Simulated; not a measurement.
Cs I, configuration [Kr] 4d10 5p6 6s1 7s2 (not the ground configuration). Calculated with a radial shooting solver on a logarithmic mesh with Libxc functionals: Dirac Kohn-Sham, PBE, spin-unpolarised, spherical densities, finite nucleus; Fermi nuclear charge, rms radius 4.8041 fm.

Radial electron density D(r) = 4 pi r^2 rho(r):

```
   r/bohr * D(r) (the largest magnitude, 92.6, reaches the edge; | marks zero)
 0.005515 |                  *
 0.006472 |                      *
 0.007656 |                          *
 0.008985 |                              *
  0.01063 |                                   *
  0.01247 |                                      *
  0.01475 |                                         *
  0.01731 |                                          *
  0.02032 |                                          *
  0.02404 |                                         *
  0.02821 |                                       *
  0.03337 |                                     *
  0.03916 |                                     *
  0.04632 |                                        *
  0.05436 |                                             *
   0.0643 |                                                   *
  0.07546 |                                                      *
  0.08855 |                                                      *
   0.1047 |                                                 *
   0.1229 |                                           *
   0.1454 |                                       *
   0.1706 |                                        *
   0.2019 |                                            *
   0.2369 |                                              *
   0.2802 |                                         *
   0.3288 |                              *
   0.3859 |                    *
   0.4565 |               *
   0.5357 |                *
   0.6337 |                  *
   0.7436 |                *
   0.8797 |            *
    1.032 |       *
    1.221 |    *
    1.433 |   *
    1.682 |  *
    1.989 | *
    2.334 | *
    2.762 |*
    3.241 |*
    3.834 *
    4.499 *
    5.322 *
    6.245 *
    7.329 *
    8.669 *
    10.17 *
    12.03 *
    14.12 *
    16.71 *
    19.61 *
    23.19 *
```

D(r) has 5 maxima, at r = 0.0183, 0.0804, 0.229, 0.654, 8.46 bohr, and minima at 0.0356, 0.151, 0.475, 5.49 bohr, inside which lie 2.02, 11.19, 28.92, 53.05 electrons.

Run time: the calculation behind this took 0.15 s of wall time on one thread (processor not recorded).
